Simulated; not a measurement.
Species: Lr13+. Configuration: [Rn] 5f4 (the NIST ground configuration). Calculated with a radial shooting solver on a logarithmic mesh with Libxc functionals: scalar-relativistic Kohn-Sham, PBE, spin-polarised, spherical densities, finite nucleus; open shells are filled with parallel spins first (spin-orbit coupling, left out, can overturn this in heavy ions); Fermi nuclear charge, rms radius 5.95 fm (estimated from 0.836 A^(1/3) + 0.57 fm).

Unscreened Slater integrals over Kohn-Sham orbitals (hartree). They are taken over the spin-up orbitals.

| integral | value |
|---|---|
| F0(6p,6p) | 0.75931 |
| F2(6p,6p) | 0.41860 |
| F0(6p,5f) | 0.87141 |
| F2(6p,5f) | 0.37483 |
| G2(6p,5f) | 0.17419 |
| G4(6p,5f) | 0.14411 |
| F0(6p,6s) | 0.80747 |
| G1(6p,6s) | 0.50639 |
| F0(6p,5d) | 0.90221 |
| F2(6p,5d) | 0.33879 |
| G1(6p,5d) | 0.095483 |
| G3(6p,5d) | 0.096394 |
| F0(5f,5f) | 1.1393 |
| F2(5f,5f) | 0.59091 |
| F4(5f,5f) | 0.39813 |
| F6(5f,5f) | 0.29752 |
| F0(5f,6s) | 0.96462 |
| G3(5f,6s) | 0.24703 |
| F0(5f,5d) | 1.2239 |
| F2(5f,5d) | 0.62851 |
| F4(5f,5d) | 0.42296 |
| G1(5f,5d) | 0.77866 |
| G3(5f,5d) | 0.49277 |
| G5(5f,5d) | 0.35669 |
| F0(6s,6s) | 0.87308 |
| F0(6s,5d) | 1.0075 |
| G2(6s,5d) | 0.17786 |
| F0(5d,5d) | 1.3347 |
| F2(5d,5d) | 0.70831 |
| F4(5d,5d) | 0.48693 |

Derived for the open shells (J is the average intra-shell exchange parameter used in DFT+U). 5f: F4/F2 = 0.674, F6/F2 = 0.503, J = (286 F2 + 195 F4 + 250 F6)/6435 = 0.04989 hartree.

Run time: the run behind this took 0.34 s of wall time on one thread (processor not recorded).
